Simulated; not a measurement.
Values are calculated unless marked as measured or tabulated.
Am LV, 41 electrons, occupied as [Kr] 4d5. Code: a radial shooting solver on a logarithmic mesh with Libxc functionals. Model: scalar-relativistic Kohn-Sham, PBE, spin-polarised, spherical densities, finite nucleus; open shells are filled with parallel spins first (spin-orbit coupling, left out, can overturn this in heavy ions); Fermi nuclear charge, rms radius 5.9048 fm. Some entries of the table are withheld. Estimate them.

orbital  occ.  eigenvalue (hartree)  <r> (bohr)  <1/r> (bohr^-1)
1s up       1             -4714.069     0.01301            130.0
1s down     1             -4714.064     0.01301            130.0
2s up       1             -978.1203     0.05458            30.68
2s down     1             -977.8323     0.05457            30.68
2p up       3             -822.6535     0.05129            25.18
2p down     3             -822.4032     0.05128            25.18
3s up       1             -325.1912      0.1396            11.40
3s down     1             -325.0462      0.1396            11.40
3p up       3             -282.0276      0.1439            9.873
3p down     3             -281.8655      0.1438            9.876
3d up       5                   (1)      0.1307            9.120
3d down     5                   (2)      0.1307            9.119
4s up       1             -149.2741      0.2820            5.424
4s down     1             -148.5646      0.2821            5.423
4p up       3             -133.5964      0.2970            4.847
4p down     3             -132.9011      0.2973            4.841
4d up       5             -119.8034      0.2954            4.498
4d down     0             -119.1053      0.2957            4.495

Answer. 
(1) 3d up eigenvalue (hartree): -247.2772
(2) 3d down eigenvalue (hartree): -247.0306

The calculation behind this took 0.2 s (wall time) on one thread (processor not recorded).
